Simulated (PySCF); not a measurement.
A series of related molecules.

All values: wB97X-D/def2-SVPD (PySCF) at GFN2-xTB geometries, gas phase, one conformer each. Core orbitals are frozen in the response; Δα² is half the sum of the squared differences of the principal polarisabilities.

Question: Rank by polarisability anisotropy Δα, highest first.
A. `C=C(C)C#C/C(F)=C\F`
B. `F/C=C(\F)C#CCF`
C. `F/C=C(/F)C#CC1CC1`

Answer: A (13.37 Å³), C (9.59 Å³), B (8.28 Å³).

Question: Rank by dipole moment, lowest first.
A. `CC#C/C(F)=C\F`
B. `C=C(C)C#C/C(F)=C\F`
C. `F/C=C(/F)C#CC1CC1`

Answer: B (1.26 D), A (1.60 D), C (1.97 D).

Question: Rank by HOMO–LUMO gap, lowest first.
A. `C1CC1C#C/C(=C\F)F`
B. `CC#C/C(F)=C\F`
C. `F/C=C(\F)C#CCF`
D. `C(C(=C)C)#C/C(=C\F)F`

Answer: D (8.43 eV), A (9.33 eV), B (9.62 eV), C (9.78 eV).

All values together:

```csv
SMILES,formula,μ (D),HOMO (eV),LUMO (eV),α (Å³),Δα (Å³),electrons,α per electron (Å³)
CC#C/C(F)=C\F,C5H4F2,1.60,-8.72,0.90,9.67,8.12,52,0.186
C=C(C)C#C/C(F)=C\F,C7H6F2,1.26,-8.40,0.02,14.31,13.37,66,0.217
F/C=C(/F)C#CC1CC1,C7H6F2,1.97,-8.44,0.89,13.01,9.59,66,0.197
F/C=C(\F)C#CCF,C5H3F3,1.63,-9.11,0.67,9.77,8.28,60,0.163
```

Run times: 4 timed runs behind this (TDDFT wB97X-D/def2-SVPD; inputs of 11 to 15 atoms) needed 32 to 97 s of wall time each, on one thread of Arm Neoverse N1 or Arm Neoverse V1. The hosts were shared, so the times are rough.
